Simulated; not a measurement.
A structure relaxed at PBE0-D4/def2-TZVP, charge 0, multiplicity 1:

```
atom   x (Å)   y (Å)   z (Å)
  C1  -3.062  -0.378  -0.773
  C2  -1.885  -0.803  -0.329
  C3  -1.295  -0.453   0.990
 Ge4  -0.038   1.036   0.807
 Cl5  -1.183   2.842   0.523
 Cl6   1.029   1.255   2.668
  C7   1.279   0.910  -0.635
  C8   1.930  -0.427  -0.629
  C9   3.101  -0.700  -0.067
 H10  -3.424  -0.652  -1.756
 H11  -3.701   0.257  -0.168
 H12  -1.277  -1.433  -0.976
 H13  -0.733  -1.282   1.427
 H14  -2.050  -0.128   1.708
 H15   0.741   1.107  -1.565
 H16   1.993   1.718  -0.467
 H17   1.375  -1.234  -1.103
 H18   3.510  -1.704  -0.078
 H19   3.689   0.069   0.423
```

Problem. Give its formula and SMILES.

Solution. C6H10Cl2Ge, `C=C[CH2][Ge]([Cl])([Cl])[CH2]C=C`.

Problem. Point group (tolerance 0.08 Å, 0.16 Å for H)?

Solution. C2.

Problem. Summarise the bond lengths by kind.

Solution. 4 × C–C 1.327 to 1.487 Å; 10 × C–H 1.083 to 1.092 Å; 2 × C–Ge 1.957 Å; 2 × Cl–Ge 2.157 Å.

All numbers were calculated with an electronic-structure code.

Wall time of a run on this molecule (19 atoms): PBE0-D4/def2-TZVP relaxation, 30 s. It ran on one NVIDIA H100 GPU, with 4 threads of AMD EPYC 7R13. The host and GPU were shared, so the time is rough. The program was a development build.
